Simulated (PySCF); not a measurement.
C₄H₉FGe.
InChI=1S/C4H9FGe/c1-3-4(5)2-6-3/h3-4H,2,6H2,1H3/t3-,4+/m0/s1

Theory: TDDFT B3LYP/def2-SVPD, vertical, gas phase, core orbitals frozen in the response (PySCF). Isolated species at its PBE0-D3(BJ)/def2-SVP geometry (one conformer only). Relativistic effects, spin–orbit coupling among them, are left out although an element past zinc is present.

Task: List the vertical singlet excitations with oscillator strengths and describe the spectrum.

Result: 

| state | E (eV) | E (kJ/mol) | λ (nm) | f | main configurations (H = HOMO, L = LUMO) |
| --- | --- | --- | --- | --- | --- |
| S1 | 6.54 | 631 | 189.7 | 0.023 | H→L (74%), H-1→L (21%) |
| S2 | 6.87 | 662 | 180.6 | 0.026 | H-1→L (65%), H→L+1 (17%), H→L (13%) |
| S3 | 6.97 | 672 | 178.0 | 0.079 | H→L+1 (76%) |
| S4 | 7.27 | 701 | 170.6 | 0.051 | H-1→L+1 (90%) |
| S5 | 7.37 | 711 | 168.3 | 0.094 | H→L+2 (83%) |
| S6 | 7.50 | 723 | 165.4 | 0.0055 | H→L+3 (92%) |
| S7 | 7.59 | 733 | 163.3 | 0.048 | H-1→L+2 (74%), H-1→L+3 (12%) |
| S8 | 7.83 | 756 | 158.3 | 0.0075 | H-2→L (76%), H-3→L (10%) |
| S9 | 7.87 | 759 | 157.5 | 0.012 | H-1→L+3 (39%), H→L+4 (24%), H-3→L (19%) |
| S10 | 7.89 | 762 | 157.1 | 0.056 | H→L+4 (41%), H-1→L+3 (35%), H-2→L (9%) |

Triplets, Tamm–Dancoff:

```tsv
state	E (eV)	λ (nm)	main configurations (H = HOMO, L = LUMO)
T1	5.87	211.1	H→L (87%)
T2	6.29	197.0	H-1→L (86%)
T3	6.72	184.4	H→L+1 (87%)
T4	7.02	176.7	H-1→L+1 (67%), H→L+2 (19%)
```

The lowest singlet comes at 190 nm (631 kJ/mol) in the vacuum ultraviolet; it is weak; its leading configuration is HOMO→LUMO (74%). The most intense listed level is S5 at 7.37 eV (168 nm, f = 0.094), 0.83 eV above S1. Löwdin shares by element: HOMO carbon 50% or more, germanium 22% (atoms not listed hold the other 28%); LUMO germanium 37%, carbon 21% or more, hydrogen 11% or more (atoms not listed hold the other 31%). Weighted by f, the mean energy of these states is 7.32 eV. The oscillator strengths of these states sum to 0.402; summed over the whole spectrum of an exact calculation they would give the number of electrons, 74 (Thomas–Reiche–Kuhn). Orbital energies (eV): HOMO-3 -9.13, HOMO-2 -8.85, HOMO-1 -7.83, HOMO -7.52, LUMO -0.10, LUMO+1 0.27, LUMO+2 0.64. The vertical ionisation energy (ΔSCF) is 9.66 eV, 1.76 eV above S10. Only the lowest 10 singlets were computed, as vertical energies without vibronic structure.

Hardware: one thread of an Arm Neoverse N1, shared host with 64 logical CPUs at a one-minute load of 60. Cost: 5.1 min wall, 1.0 GiB resident at most.
